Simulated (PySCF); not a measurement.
Isomers of CH3B3. All species are isolated molecules in the gas phase. One relaxed conformer stands for each flexible species; it need not be the lowest. Strings in code marks are SMILES.

The T1 excitation (TDA) from two functionals at the same geometries (PBE0-D3(BJ)/def2-TZVP), both in PySCF: PBE-D3(BJ)/def2-TZVP and PBE0-D3(BJ)/def2-TZVP. Excitations are Tamm–Dancoff values on a coarser integration grid. The basis has no diffuse functions, so Rydberg states are missing or too high.

```tsv
species	PBE0-D3(BJ)/def2-TZVP (eV)
`B=C=BB`	2.16
`C12B(B1)B2`	3.67
`B1B2CB12`	0.19
`B=BB=C`	1.06
`BB1B=C1`	2.07
`C1(B)=BB1`	2.38
`CB1B=B1`	0.76
```

Problem. What does PBE-D3(BJ)/def2-TZVP give for each?

Solution. 
- `B=C=BB`: 2.09
- `C12B(B1)B2`: 3.43
- `B1B2CB12`: 0.27
- `B=BB=C`: 0.98
- `BB1B=C1`: 2.04
- `C1(B)=BB1`: 2.45
- `CB1B=B1`: 0.93
Over these rows, drawn at random from the members with no instability flagged (it was tested for open shells, ions and some series alone), PBE minus PBE0-D3(BJ): mean -0.02 eV, from -0.24 eV to +0.17 eV.
